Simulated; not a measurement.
A short molecular-dynamics run on C2H28Sn13, a nanocrystal cut from the lattice of tin (2 of the caps CH3).

```yaml
crystal:
  periodic: [false, false, false]
  atoms:
    - {symbol: Sn, position_ang: [-5.328175, 2.206817, 0.356842]}
    - {symbol: Sn, position_ang: [1.319157, -4.418616, 0.344343]}
    - {symbol: Sn, position_ang: [-1.951818, -1.093746, 0.509434]}
    - {symbol: Sn, position_ang: [1.334916, 2.206788, 0.577542]}
    - {symbol: Sn, position_ang: [-1.991012, 5.527404, 0.374186]}
    - {symbol: Sn, position_ang: [4.677128, -1.164044, 0.440127]}
    - {symbol: Sn, position_ang: [-3.720590, 0.405217, -1.086673]}
    - {symbol: Sn, position_ang: [-3.884926, 4.085691, 1.870063]}
    - {symbol: Sn, position_ang: [-0.443521, -2.804340, -1.141428]}
    - {symbol: Sn, position_ang: [3.136044, -2.980096, 1.935865]}
    - {symbol: Sn, position_ang: [-0.170953, 3.931132, -1.059757]}
    - {symbol: Sn, position_ang: [3.136840, 0.712761, -0.985723]}
    - {symbol: Sn, position_ang: [-0.357146, 0.572100, 2.120535]}
    - {symbol: C, position_ang: [5.933692, -2.287861, -0.953742]}
    - {symbol: C, position_ang: [-1.804430, -4.025567, -2.341850]}
    - {symbol: H, position_ang: [-6.371746, 3.058751, -0.740935]}
    - {symbol: H, position_ang: [-6.356389, 1.297761, 1.421806]}
    - {symbol: H, position_ang: [2.222691, -5.436827, -0.739932]}
    - {symbol: H, position_ang: [0.386644, -5.485963, 1.350645]}
    - {symbol: H, position_ang: [-2.930232, -2.072132, 1.569926]}
    - {symbol: H, position_ang: [2.260748, 3.196156, 1.672613]}
    - {symbol: H, position_ang: [-2.835585, 6.571621, -0.728686]}
    - {symbol: H, position_ang: [-1.093996, 6.555650, 1.449278]}
    - {symbol: H, position_ang: [6.569463, -2.993232, -0.384846]}
    - {symbol: H, position_ang: [5.293562, -2.853261, -1.657063]}
    - {symbol: H, position_ang: [6.575552, -1.587052, -1.520888]}
    - {symbol: H, position_ang: [5.720844, -0.285756, 1.523173]}
    - {symbol: H, position_ang: [-4.748196, -0.689945, -1.965979]}
    - {symbol: H, position_ang: [-2.805919, 1.283175, -2.271952]}
    - {symbol: H, position_ang: [-5.005183, 5.208850, 2.581235]}
    - {symbol: H, position_ang: [-3.082475, 3.270399, 3.173283]}
    - {symbol: H, position_ang: [-2.476104, -3.360302, -2.917849]}
    - {symbol: H, position_ang: [-1.216904, -4.652633, -3.039433]}
    - {symbol: H, position_ang: [-2.406789, -4.673984, -1.678430]}
    - {symbol: H, position_ang: [0.486874, -1.810802, -2.225379]}
    - {symbol: H, position_ang: [2.264055, -2.157575, 3.189085]}
    - {symbol: H, position_ang: [4.202714, -4.110167, 2.718526]}
    - {symbol: H, position_ang: [-1.038808, 2.982026, -2.224685]}
    - {symbol: H, position_ang: [0.905603, 4.964591, -1.951367]}
    - {symbol: H, position_ang: [2.231631, -0.097038, -2.226494]}
    - {symbol: H, position_ang: [4.199081, 1.826266, -1.798501]}
    - {symbol: H, position_ang: [-1.378020, 1.574462, 3.106381]}
    - {symbol: H, position_ang: [0.597978, -0.406882, 3.190903]}
basis:
  gaussian: {orbitals: def2-SVP, fitting: {mean_field: def2-universal-jkfit}}
hamiltonian: {xc: {name: revPBE}, dispersion: d4}
md: {timestep: 2 fs, n_steps: 15, ensemble: nvt_langevin, temperature: 1000, initial_velocities: maxwell_boltzmann, friction: 0.01, seed: 664}
scf: {omitted_lower_state_checks: [starts]}
```

```sh
$ dft run in.yaml --threads 2 --pin off --events-out ev --progress --plain --max-ram 22528MiB --backend cuda --devices 0, --max-vram 18GiB
```

| step | time (fs) | potential energy (eV) | kinetic (eV) | T (K) |
| --- | --- | --- | --- | --- |
| 0 | 0.0 | -78358.8987 | 5.4289 | 977 |
| 1 | 2.0 | -78357.8973 | 4.9156 | 884 |
| 2 | 4.0 | -78357.5848 | 4.1288 | 743 |
| 3 | 6.0 | -78357.4251 | 3.9507 | 711 |
| 4 | 8.0 | -78357.2225 | 3.8927 | 700 |
| 5 | 10.0 | -78357.1499 | 3.6193 | 651 |
| 6 | 12.0 | -78356.5174 | 3.0470 | 548 |
| 7 | 14.0 | -78356.2775 | 3.0549 | 550 |
| 8 | 16.0 | -78356.3766 | 3.2459 | 584 |
| 9 | 18.0 | -78356.4322 | 3.1768 | 572 |
| 10 | 20.0 | -78356.6941 | 3.4725 | 625 |
| 11 | 22.0 | -78356.7743 | 3.8585 | 694 |
| 12 | 24.0 | -78356.7573 | 4.1723 | 751 |
| 13 | 26.0 | -78357.1617 | 4.4935 | 808 |
| 14 | 28.0 | -78356.9797 | 4.5235 | 814 |
| 15 | 30.0 | -78356.6863 | 4.2825 | 770 |

Velocities are drawn at the set temperature; a run this short doesn't reach equilibrium. Under Langevin dynamics the printed temperature counts 3N degrees of freedom, so it starts below the set value.

In the def2 sets Sn takes a core potential; there is no spin–orbit coupling.

Frames (Å, forces in eV/Å):

```xyz
43
time=0.0 fs
Sn   -5.328    2.207    0.357   -0.023   -0.002   -0.003
Sn    1.319   -4.419    0.344   -0.004   -0.022   -0.008
Sn   -1.952   -1.094    0.509   -0.005   -0.014    0.008
Sn    1.335    2.207    0.578    0.009    0.008    0.014
Sn   -1.991    5.527    0.374    0.001    0.024   -0.003
Sn    4.677   -1.164    0.440   -0.010    0.033    0.037
Sn   -3.721    0.405   -1.087    0.004    0.000   -0.036
Sn   -3.885    4.086    1.870    0.000    0.000    0.040
Sn   -0.444   -2.804   -1.141    0.042    0.039   -0.002
Sn    3.136   -2.980    1.936    0.002    0.003    0.036
Sn   -0.171    3.931   -1.060   -0.002   -0.004   -0.036
Sn    3.137    0.713   -0.986    0.002   -0.009   -0.033
Sn   -0.357    0.572    2.121   -0.003   -0.001    0.051
C     5.934   -2.288   -0.954    0.026   -0.027   -0.031
C    -1.804   -4.026   -2.342   -0.034   -0.023   -0.026
H    -6.372    3.059   -0.741   -0.019    0.016   -0.020
H    -6.356    1.298    1.422   -0.020   -0.016    0.019
H     2.223   -5.437   -0.740    0.017   -0.018   -0.021
H     0.387   -5.486    1.351   -0.017   -0.020    0.016
H    -2.930   -2.072    1.570   -0.014   -0.015    0.015
H     2.261    3.196    1.673    0.014    0.015    0.017
H    -2.836    6.572   -0.729   -0.016    0.019   -0.020
H    -1.094    6.556    1.449    0.016    0.020    0.019
H     6.569   -2.993   -0.385    0.011   -0.013    0.003
H     5.294   -2.853   -1.657   -0.006   -0.010   -0.011
H     6.576   -1.587   -1.521    0.011    0.006   -0.012
H     5.721   -0.286    1.523    0.019    0.012    0.016
H    -4.748   -0.690   -1.966   -0.017   -0.018   -0.014
H    -2.806    1.283   -2.272    0.002    0.001   -0.011
H    -5.005    5.209    2.581   -0.020    0.020    0.012
H    -3.082    3.270    3.173    0.000    0.000    0.013
H    -2.476   -3.360   -2.918   -0.012    0.005   -0.008
H    -1.217   -4.653   -3.039    0.004   -0.012   -0.012
H    -2.407   -4.674   -1.678   -0.011   -0.011    0.007
H     0.487   -1.811   -2.225   -0.002   -0.001   -0.008
H     2.264   -2.158    3.189   -0.002    0.000    0.012
H     4.203   -4.110    2.719    0.020   -0.019    0.013
H    -1.039    2.982   -2.225    0.000   -0.002   -0.009
H     0.906    4.965   -1.951    0.019    0.017   -0.015
H     2.232   -0.097   -2.226   -0.001    0.000   -0.010
H     4.199    1.826   -1.799    0.018    0.019   -0.014
H    -1.378    1.574    3.106    0.000    0.001    0.007
H     0.598   -0.407    3.191    0.001    0.000    0.009
43
time=6.0 fs
Sn   -5.343    2.200    0.347   -0.077    0.140   -0.275
Sn    1.330   -4.430    0.332   -0.434    0.408    0.809
Sn   -1.939   -1.099    0.492    0.799    1.003   -0.916
Sn    1.321    2.214    0.573    0.720    0.260    0.375
Sn   -1.995    5.560    0.381    0.361   -0.015   -0.357
Sn    4.670   -1.166    0.476    0.521   -0.056    0.214
Sn   -3.712    0.406   -1.067   -0.695   -0.460    0.098
Sn   -3.892    4.081    1.849   -0.320   -0.201    0.742
Sn   -0.431   -2.818   -1.133   -0.537    0.197    0.493
Sn    3.127   -2.965    1.955   -0.466    0.587    0.818
Sn   -0.154    3.919   -1.096    0.067    0.598    0.279
Sn    3.162    0.704   -0.985   -0.625   -0.403   -0.094
Sn   -0.388    0.587    2.116   -0.548    0.890    0.386
C     5.924   -2.372   -0.939   -0.049   -0.038    0.068
C    -1.813   -3.972   -2.361   -0.475   -0.765   -1.895
H    -6.470    2.945   -0.749    0.065    0.058   -0.089
H    -6.351    1.174    1.286   -0.114   -0.099    0.346
H     2.258   -5.204   -0.843    0.389   -0.577   -0.365
H     0.485   -5.472    1.473    0.151   -0.002   -0.366
H    -2.691   -2.198    1.445   -0.923   -0.850    0.982
H     2.317    3.397    1.560   -0.506   -0.624   -0.370
H    -2.907    6.578   -0.813    0.395   -0.304    0.678
H    -0.958    6.435    1.529   -0.388    0.011   -0.333
H     6.684   -2.981   -0.415    0.222    0.361    0.409
H     5.450   -3.153   -1.607   -0.167    1.133    0.116
H     6.400   -1.482   -1.425    0.070   -0.825   -0.481
H     5.833   -0.171    1.484   -0.522   -0.545   -0.460
H    -4.814   -0.711   -1.869    0.065    0.034    0.166
H    -3.089    1.218   -2.410    0.521    0.317   -0.416
H    -4.870    5.325    2.592   -0.165   -0.002   -0.168
H    -3.574    3.100    3.304    0.321    0.313   -0.457
H    -2.706   -3.406   -2.909    1.986   -0.637    0.706
H    -1.051   -4.518   -3.107   -1.789    0.948    1.015
H    -2.359   -4.760   -1.779    0.509    0.171    0.000
H     0.523   -1.823   -2.113    0.369    0.264   -0.484
H     2.303   -2.115    3.354    0.335   -0.486   -0.757
H     4.276   -4.025    2.699    0.043   -0.192    0.059
H    -1.074    3.055   -2.280    0.151    0.044   -0.199
H     1.107    5.049   -1.681   -0.470   -0.403   -0.097
H     2.207   -0.153   -2.245    0.442    0.404    0.350
H     4.282    1.841   -1.615    0.153    0.179   -0.333
H    -1.253    1.852    3.107    0.219   -0.685   -0.492
H     0.229   -0.525    3.253    0.397   -0.153    0.294
43
time=14.0 fs
Sn   -5.351    2.198    0.337   -0.575   -0.498    0.039
Sn    1.337   -4.439    0.326    0.750    0.079   -0.168
Sn   -1.911   -1.106    0.464   -0.588   -1.037    0.897
Sn    1.301    2.222    0.564   -0.371   -1.833   -1.142
Sn   -2.006    5.598    0.391    1.366   -1.739    0.134
Sn    4.663   -1.170    0.526    0.065   -0.669   -0.968
Sn   -3.698    0.410   -1.038   -0.324    0.446   -1.604
Sn   -3.910    4.081    1.816   -0.641    0.485    0.757
Sn   -0.407   -2.834   -1.125   -0.030    0.728   -0.503
Sn    3.117   -2.939    1.981    0.279   -0.392   -0.412
Sn   -0.138    3.902   -1.146   -0.721    0.418    0.589
Sn    3.191    0.687   -0.979    0.407    0.903    0.646
Sn   -0.433    0.616    2.117    0.709   -1.265    0.508
C     5.927   -2.450   -0.870    0.370    0.485   -0.774
C    -1.826   -3.923   -2.386   -0.834   -1.099    3.138
H    -6.548    2.837   -0.738    0.007    0.083   -0.175
H    -6.275    0.927    1.206    0.295    0.585    0.050
H     2.370   -5.223   -0.936   -0.465    0.053    0.673
H     0.530   -5.414    1.509   -0.016   -0.288   -0.218
H    -2.802   -2.499    1.541    0.541    1.332   -0.767
H     2.221    3.395    1.225    0.867    1.114    1.014
H    -2.869    6.518   -0.698   -0.518    0.739   -0.385
H    -0.900    6.333    1.497   -0.183    0.336    0.048
H     6.860   -2.720   -0.266   -0.965   -0.260   -0.667
H     5.500   -3.256   -1.594    0.394    0.771    1.565
H     6.263   -1.644   -1.582    0.057   -0.292    0.263
H     5.846   -0.215    1.308    0.265    0.113    0.354
H    -4.863   -0.710   -1.726    0.032   -0.035    0.108
H    -3.184    1.230   -2.638    0.039   -0.520    1.071
H    -4.748    5.499    2.521   -0.141   -0.395   -0.331
H    -3.939    3.075    3.253    0.648    0.135   -0.056
H    -2.694   -3.435   -2.793   -0.900    0.868    0.045
H    -1.289   -4.272   -3.193    1.798   -1.131   -2.447
H    -2.138   -4.848   -1.775    0.128    1.045   -0.675
H     0.574   -1.797   -2.169   -0.103   -0.241    0.131
H     2.450   -2.261    3.355   -0.640    0.457    0.625
H     4.265   -3.980    2.748    0.134   -0.317   -0.085
H    -1.034    3.245   -2.483    0.272    0.042   -0.075
H     1.192    4.980   -1.451   -0.054    0.042   -0.399
H     2.324   -0.147   -2.166   -0.179   -0.149   -0.627
H     4.395    1.911   -1.532   -0.493   -0.510   -0.069
H    -1.055    1.957    2.910   -0.763    0.462    0.531
H     0.008   -0.673    3.377    0.081    0.950   -0.640
43
time=22.0 fs
Sn   -5.354    2.206    0.330    0.311    0.310   -0.453
Sn    1.353   -4.455    0.327   -0.588    0.496    1.306
Sn   -1.892   -1.123    0.428    1.371    2.120   -1.327
Sn    1.278    2.227    0.562    1.096    0.004   -0.264
Sn   -2.021    5.623    0.393    0.641   -0.948   -0.737
Sn    4.661   -1.175    0.576    1.035    0.349   -0.603
Sn   -3.688    0.424   -1.013   -0.609   -0.264   -0.266
Sn   -3.933    4.093    1.785   -0.293    0.229    0.717
Sn   -0.380   -2.840   -1.130   -0.183    0.021   -0.270
Sn    3.109   -2.916    2.014   -0.415   -0.270    0.885
Sn   -0.132    3.900   -1.190   -0.651    0.653    0.270
Sn    3.220    0.669   -0.964   -0.626    0.191   -0.019
Sn   -0.475    0.640    2.131   -0.306    1.063    0.354
C     5.926   -2.463   -0.763   -1.472   -0.152    0.115
C    -1.848   -3.913   -2.403    1.626    0.131    0.667
H    -6.584    2.792   -0.713   -0.134    0.073   -0.212
H    -5.977    0.886    1.161   -0.546   -0.350    0.800
H     2.232   -5.291   -0.817    0.588   -0.627   -0.528
H     0.494   -5.509    1.465    0.234    0.115   -0.369
H    -2.704   -2.160    1.296   -1.536   -1.652    1.671
H     2.313    3.657    1.130   -0.613   -0.842    0.076
H    -3.040    6.648   -0.614    0.199   -0.045    0.251
H    -0.996    6.465    1.503   -0.097    0.211    0.065
H     6.826   -2.639   -0.185    0.564   -0.578    0.341
H     5.398   -3.365   -1.171    0.372    0.230    0.559
H     6.182   -1.854   -1.614    0.303    0.709   -0.821
H     5.984   -0.216    1.319   -0.552   -0.297    0.055
H    -4.880   -0.728   -1.591    0.004   -0.061    0.096
H    -3.246    1.083   -2.503    0.570    0.243   -0.558
H    -4.787    5.506    2.379   -0.320   -0.144   -0.103
H    -3.871    3.129    3.255    0.473    0.206   -0.151
H    -2.696   -3.282   -2.561   -1.193    0.503   -0.013
H    -1.362   -4.158   -3.342    0.317   -0.168   -0.634
H    -1.982   -4.806   -1.807   -0.743   -0.698    0.176
H     0.705   -1.998   -2.131    0.296    0.350   -0.339
H     2.374   -2.261    3.529    0.141   -0.231   -0.720
H     4.286   -4.049    2.623   -0.013   -0.102    0.013
H    -0.873    3.436   -2.715    0.177   -0.025    0.229
H     1.252    4.935   -1.447   -0.086    0.078   -0.261
H     2.329   -0.174   -2.253    0.321    0.271    0.234
H     4.357    1.835   -1.592   -0.059   -0.090   -0.147
H    -1.195    2.163    2.919    0.035   -1.109   -0.363
H    -0.022   -0.486    3.356    0.357    0.099    0.277
43
time=30.0 fs
Sn   -5.356    2.221    0.323   -0.372   -0.928    0.360
Sn    1.362   -4.465    0.328    0.594   -0.696   -0.278
Sn   -1.869   -1.135    0.377   -1.310    0.009    1.583
Sn    1.262    2.229    0.557    0.468   -0.583   -0.440
Sn   -2.032    5.642    0.385    0.404   -0.016   -0.568
Sn    4.670   -1.179    0.625    0.285    0.406   -0.588
Sn   -3.690    0.449   -0.997    0.108   -0.069   -1.256
Sn   -3.955    4.111    1.754   -0.367    0.873    0.929
Sn   -0.350   -2.841   -1.133    0.714   -0.441   -1.051
Sn    3.095   -2.905    2.053   -0.016   -0.853    0.351
Sn   -0.129    3.903   -1.230    0.120    1.285    0.099
Sn    3.238    0.651   -0.943   -0.271    0.544    0.045
Sn   -0.528    0.654    2.153    0.856   -0.734   -0.193
C     5.900   -2.488   -0.624    1.537    0.851    1.670
C    -1.833   -3.932   -2.389   -0.358    1.937   -0.792
H    -6.692    2.706   -0.710    0.219   -0.094    0.232
H    -5.794    0.843    1.434   -0.137    0.807   -0.343
H     2.163   -5.668   -0.855   -0.269    0.902    0.710
H     0.519   -5.580    1.341   -0.156   -0.059    0.207
H    -3.246   -2.136    1.463    1.313    0.721   -0.850
H     2.161    3.601    1.194   -0.099   -0.223    0.229
H    -3.136    6.745   -0.472    0.272   -0.305   -0.006
H    -1.170    6.780    1.435   -0.103   -0.369   -0.081
H     6.860   -2.691   -0.050   -0.521    0.567   -0.394
H     5.431   -3.435   -0.566   -0.998   -1.572   -0.882
H     6.138   -2.025   -1.581   -0.132   -0.215   -0.620
H     5.891   -0.282    1.410    0.126    0.303    0.519
H    -4.759   -0.848   -1.469   -0.123   -0.013   -0.060
H    -3.048    0.972   -2.571   -0.029   -0.038    0.372
H    -5.128    5.400    2.227    0.310   -0.483   -0.142
H    -3.543    3.344    3.288    0.019    0.098   -0.321
H    -2.774   -3.213   -2.259    1.536   -1.470   -0.877
H    -1.375   -4.066   -3.452   -1.009    0.455    1.377
H    -2.051   -4.901   -1.957   -0.185   -0.695    0.366
H     0.887   -2.082   -2.205   -0.654   -0.035    0.380
H     2.399   -2.356    3.567   -0.043   -0.057   -0.311
H     4.280   -4.139    2.509   -0.158    0.171    0.031
H    -0.664    3.629   -2.859   -0.223   -0.265    0.090
H     1.212    5.057   -1.602   -0.413   -0.304    0.196
H     2.522   -0.173   -2.273   -0.289   -0.219   -0.080
H     4.258    1.743   -1.852    0.102    0.050    0.216
H    -1.363    1.964    2.768   -0.738    0.527    0.408
H     0.204   -0.222    3.499   -0.011    0.231   -0.236
```

Run time 80 s (2 threads of AMD EPYC 7R13 on a shared host and a share (18 GiB) of an NVIDIA H100 80GB HBM3).
